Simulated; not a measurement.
Reactions of ClGeH6NO2Si (`[OH][GeH2][NH][SiH](O)Cl`).

Isolated molecules relaxed with PBE0-D4/def2-TZVP; ΔE leaves out vibrations. CCSD(T)/CBS is the MP2 limit (def2-TZVPP, def2-QZVPP) plus CCSD(T) − MP2 in def2-TZVPP, frozen cores. This one scheme is used for every species. DFT in def2-TZVPP. Open shells (•) are unrestricted, without spin–orbit coupling. For Br, Ge outer-core shells are correlated without core-valence functions, which leaves a few kJ/mol of doubt a bond. Scalar relativity is left out up to krypton. One conformer a species, not always the lowest.

```csv
reaction,CCSD/CBS(def2) (kJ/mol),MP2/CBS(def2) (kJ/mol),ωB97M-V (kJ/mol)
`[OH][GeH2][NH][SiH](O)Cl` + `C[SiH](O)O` → `C[Si@@H](O)O[Si@H](O)Cl` + `[NH2][GeH2][OH]`,-43,-39,-42
`[OH][GeH2][NH][SiH](O)Cl` + H₂O → `[OH][GeH2][NH][SiH](O)O` + HCl,-5,1,-6
`[OH][GeH2][NH][SiH](O)Cl` + `NCF` → `[OH][GeH2][NH]CF` + `N[SiH](O)Cl`,15,15,15
`[OH][GeH2][NH][SiH](O)Cl` → `[NH][GeH2][OH]`• + `O[SiH]Cl`•,512,552,518
`[OH][GeH2][NH][SiH](O)Cl` + `C[SiH](O)O[SiH](O)O` → `C[Si@@H](O)O[Si@H](O)Cl` + `[OH][GeH2][NH][SiH](O)O`,2,1,-1
`[OH][GeH2][NH][SiH](O)Cl` + HCl → `O[SiH](Cl)Cl` + `[NH2][GeH2][OH]`,-7,-8,-7
`[OH][GeH2][NH][SiH](O)Cl` → `[OH][GeH2]`• + `[NH][SiH](O)Cl`•,438,478,431
`[OH][GeH2][NH][SiH](O)Cl` + `C=C=CCO` → `[OH][GeH2][NH][SiH](O)O` + `C=C=CCCl`,-30,-33,-26
`[OH][GeH2][NH][SiH](O)Cl` → `[NH2][GeH2][OH]` + `O[Si]Cl`,233,249,223
`[OH][GeH2][NH][SiH](O)Cl` + HBr → `O[SiH](Cl)Br` + `[NH2][GeH2][OH]`,-2,-5,0
```

Q: Give the CCSD(T)/CBS values in the same order. (An estimate is asked.)

A: the program gave: -41, -4, 16, 522, 1, -5, 449, -30, 234, -1 kJ/mol.

Largest T1 diagnostic: 0.015, for `[OH][GeH2]`•.

Wall-clock times of runs on species here (2 to 15 atoms): PBE0-D4/def2-TZVPP single point (21 runs), 0.2 to 12 s each on 2 to 4 threads, plus one NVIDIA H100 GPU for 4 of the runs; PBE0-D4/def2-TZVP vibrational analysis (15 runs), 0.8 s to 3.1 min each on 2 to 4 threads. They ran on various AMD EPYC and Arm Neoverse processors (where recorded). Some hosts and some GPUs were shared with other jobs. The program was a development build.
